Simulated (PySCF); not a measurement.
## Quadrupole couplings in `COC(I)=C=O`, C3H3IO2

Molfile (atoms numbered from 1):
```
C3H3IO2
     RDKit          3D

  9  8  0  0  0  0  0  0  0  0999 V2000
    1.4114   -0.0791    0.2164 C   0  0  0  0  0  0  0  0  0  0  0  0
    0.4688    0.2422   -0.7974 O   0  0  0  0  0  0  0  0  0  0  0  0
   -0.8123    0.2553   -0.4106 C   0  0  0  0  0  0  0  0  0  0  0  0
   -1.5126    1.8704    0.8633 I   0  0  0  0  0  0  0  0  0  0  0  0
   -1.7855   -0.5899   -0.5640 C   0  0  0  0  0  0  0  0  0  0  0  0
   -2.7417   -1.2330   -0.7210 O   0  0  0  0  0  0  0  0  0  0  0  0
    2.3878   -0.0394   -0.2603 H   0  0  0  0  0  0  0  0  0  0  0  0
    1.3670    0.6575    1.0254 H   0  0  0  0  0  0  0  0  0  0  0  0
    1.2307   -1.0781    0.6231 H   0  0  0  0  0  0  0  0  0  0  0  0
  1  2  1  0
  2  3  1  0
  3  4  1  0
  3  5  2  0
  5  6  2  0
  1  7  1  0
  1  8  1  0
  1  9  1  0
M  END
```

Level of theory for the field gradients with picture change: PBE/pcSseg-1 (x2c-TZVPall-2c with s functions decontracted on I), two-component X2C with spin–orbit coupling (screened-nuclear two-electron part), gas phase, finite nuclei, structure from GFN2-xTB (PySCF 2.14 with density-fitted X2C routines). The geometry comes from tight binding; its bonds to heavy atoms can be off by up to a tenth of an ångström.

Quadrupole moments (barn): 127I -0.696, 17O -0.02558.

Q: Give Vzz, the asymmetry η and eQq/h.

A: 
```
nucleus  atoms  Vzz (au)     η  eQq/h (MHz)
   127I     I4    12.118  0.14      -1981.7
    17O     O2     1.932  0.82       -11.61
    17O     O6    -1.180  0.38         7.09
```

Q: What do the heavy atoms' gradients become without picture change?

A: 
```json
{"atoms": "I4", "with picture change": "12.118", "without": "13.171"}
```

Vzz in au. Without picture change the untransformed operator acts on decoupled orbitals, whose amplitude near the nucleus is too large.

Cost: the PySCF run behind this (9 atoms in its input) needed 52 s of wall time on one thread of Arm Neoverse V1, with a peak memory of 1 GiB. The host was shared, so the time is rough.
